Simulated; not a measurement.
Reactions of C₂H₉BSSi, SMILES `CCBS[SiH3]`.

Computed with an electronic-structure code on PBE0-D4/def2-TZVP structures; ΔE is electronic, products minus reactants. CBS: MP2 limit from def2 TZ/QZ plus the TZ coupled-cluster correction, frozen cores. This one scheme is used for every species, atoms too. DFT in def2-TZVPP. B3LYP here is the variant with VWN-RPA as its local correlation; programs differ in this. No spin–orbit coupling; open shells (•) take unrestricted orbitals. Spin–orbit coupling would lower the free atoms: a little for B, C, S, Si. Elements past krypton have def2 core potentials. Bonds to Se, Sn are less sure, by a few kJ/mol each and by 10 to 20 or more in all where they break to atoms, as the def2 sets lack core-valence functions. Scalar relativity is left out up to krypton. Each species was taken in one conformer, which may not be the lowest.

```tsv
reaction	CCSD(T)/CBS(def2) (kcal/mol)
`CCBS[SiH3]` → `CBS[SiH3]` + `[CH2]` (triplet)	101.6
`CCBS[SiH3]` → `CBS[SiH2]C`	-14.0
`CCBS[SiH3]` + silanol → `CCBO[SiH3]` + `[SiH3]S`	-11.4
`CCBS[SiH3]` + CH₄ → `CBS[SiH3]` + ethane	-0.3
`CCBS[SiH3]` + H₂Se → `CCB[SeH]` + `[SiH3]S`	?
`CCBS[SiH3]` → B• + 2 C• + 9 H• + S• + Si•	1195.7
`CCBS[SiH3]` + `C[S][Sn][OH]` → `C[O][Sn][S]C` + `CBS[SiH3]`	13.4
`CCBS[SiH3]` + H₂ → `CBS[SiH3]` + CH₄	?
`CCBS[SiH3]` → `CCBS` + `[SiH2]`	?
`CCBS[SiH3]` + `N[SiH3]` → `CCBN[SiH3]` + `[SiH3]S`	-10.3
```

Problem. Fill in the missing values. (Best estimate.)

Solution. The calculation gave: `CCBS[SiH3]` + H₂Se → `CCB[SeH]` + `[SiH3]S`: +0.1 kcal/mol; `CCBS[SiH3]` + H₂ → `CBS[SiH3]` + CH₄: -18.6 kcal/mol; `CCBS[SiH3]` → `CCBS` + `[SiH2]`: +68.6 kcal/mol.

Largest T1 diagnostic: 0.016, for `C[O][Sn][S]C`.

Wall times of runs on species here (2 to 15 atoms): PBE0-D4/def2-TZVPP single point (18 runs), 0.05 to 7 s each; PBE0-D4/def2-TZVP vibrational analysis (15 runs), 0.15 s to 4.5 min each. They ran on 2 to 4 threads of various AMD EPYC, Arm Neoverse and Intel Xeon processors (where recorded). Some hosts were shared, so the times are rough. The program was a development build.
